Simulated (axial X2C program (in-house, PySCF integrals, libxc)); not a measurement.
**DsO: from the spin-free to the two-component result**

Computed with an axial X2C code built on PySCF integrals. Spin-free means the one-electron spin-free X2C Hamiltonian; two-component (2c) means X2C with spin–orbit coupling and atomic mean-field two-electron Coulomb and Gaunt terms, so the difference of the two also holds small scalar two-electron terms. Basis: Ds dyall-cv3z [14s16p12d9f4g], O dyall-av3z [7s6p3d2f] (cores contracted in-house); Gaussian nuclei, density fitting, unrestricted open shells. Masses: Ds 281 u (mass number), O 15.995 u.

Spin-free state: M_S = 1, Λ = 0 (beyond evenly filled blocks: π+α, π-α); fragments Ds + O.

```tsv
level	Re (Å)	ωe (cm⁻¹)	De (eV)	μ (D)
PBE0	1.729	1043.1	4.273	-2.08
r2SCAN	1.740	1011.8	4.752	-1.90
```

Dipoles are positive if O is the positive end.

Two-component determinant lowest at the distance of the search:

Ω = 0 (closed shell); fragments Ds + O.

```tsv
level	Re (Å)	ωe (cm⁻¹)	De (eV)	μ (D)
PBE0	1.716	1041.8	4.209	-1.68
r2SCAN	1.727	1011.0	4.501	-1.52
```

**Question.** From the two tables, how do the constants change at the PBE0 level (2c against spin-free)?

**Answer.** At the PBE0 level Re goes down by 0.013 Å and ωe drops by 1.3 cm⁻¹; De is not compared, since the atomic limits differ or miss part of their spin–orbit lowering.

Occupations by symmetry block were frozen at the best pattern of an incomplete PBE0 search. The closed shell is kept restricted, so the energy runs too high when the bond is stretched far. De is counted from the lowest determinant-based energies of the atoms at the same level, without counterpoise correction. In 2c an atomic determinant is not the ground J level, so De misses part of the atomic spin–orbit lowering. This holds for PBE0, r2SCAN. PBE0 can misorder states that lie within some tenths of an eV, so this need not be the ground state of the molecule. The nearest other spin-free determinant of the search, M_S = 0, Λ = 2, lies 0.80 eV up at the distance of the search. Without a current term, density functionals place determinants with orbital angular momentum somewhat too high. The 2c closed shell (π1/2)² is the Ω = 0⁺ component of the spin-free π² triplet, mixed with the ¹Σ⁺ state; no single spin-free determinant represents it.

Time and hardware: 4 timed runs behind this (inputs of 2 atoms) took 11 to 18 s of wall time each, on one thread of Intel Xeon at 2.3 GHz. The hosts were shared with other jobs, which can slow a run.
